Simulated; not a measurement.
The numbers below are computed, except where a source is named.
All-electron atom: Cm24+ in [Xe] 4f14 5d4. Code: a radial shooting solver on a logarithmic mesh with Libxc functionals. Model: scalar-relativistic Kohn-Sham, PBE, spin-polarised, spherical densities, finite nucleus; open shells are filled with parallel spins first (spin-orbit coupling, left out, can overturn this in heavy ions); Fermi nuclear charge, rms radius 5.8153 fm.

Unscreened Slater integrals over Kohn-Sham orbitals (hartree). They are taken over the spin-up orbitals.

\begin{tabular}{lr}
integral & value \\ \hline
F0(5d,5d) & 1.2597 \\
F2(5d,5d) & 0.67145 \\
F4(5d,5d) & 0.46485 \\
F0(5d,5p) & 1.3133 \\
F2(5d,5p) & 0.69726 \\
G1(5d,5p) & 0.87702 \\
G3(5d,5p) & 0.55990 \\
F0(5d,5s) & 1.3637 \\
G2(5d,5s) & 0.63383 \\
F0(5d,4f) & 1.5709 \\
F2(5d,4f) & 0.47001 \\
F4(5d,4f) & 0.23764 \\
G1(5d,4f) & 0.13519 \\
G3(5d,4f) & 0.14516 \\
G5(5d,4f) & 0.12274 \\
F0(5p,5p) & 1.3778 \\
F2(5p,5p) & 0.74495 \\
F0(5p,5s) & 1.4396 \\
G1(5p,5s) & 0.95474 \\
F0(5p,4f) & 1.6850 \\
F2(5p,4f) & 0.54760 \\
G2(5p,4f) & 0.16666 \\
G4(5p,4f) & 0.15590 \\
F0(5s,5s) & 1.5156 \\
F0(5s,4f) & 1.8192 \\
G3(5s,4f) & 0.21131 \\
F0(4f,4f) & 2.8111 \\
F2(4f,4f) & 1.4633 \\
F4(4f,4f) & 0.94824 \\
F6(4f,4f) & 0.69156 \\
\end{tabular}

Derived for the open shells (J is the average intra-shell exchange parameter used in DFT+U). 5d: Racah B = F2/49 - 5 F4/441 = 0.008433 hartree, C = 35 F4/441 = 0.03689 hartree, C/B = 4.37, F4/F2 = 0.692, J = (F2 + F4)/14 = 0.08116 hartree.

Cost: the run behind this took 0.25 s on one thread (processor not recorded).
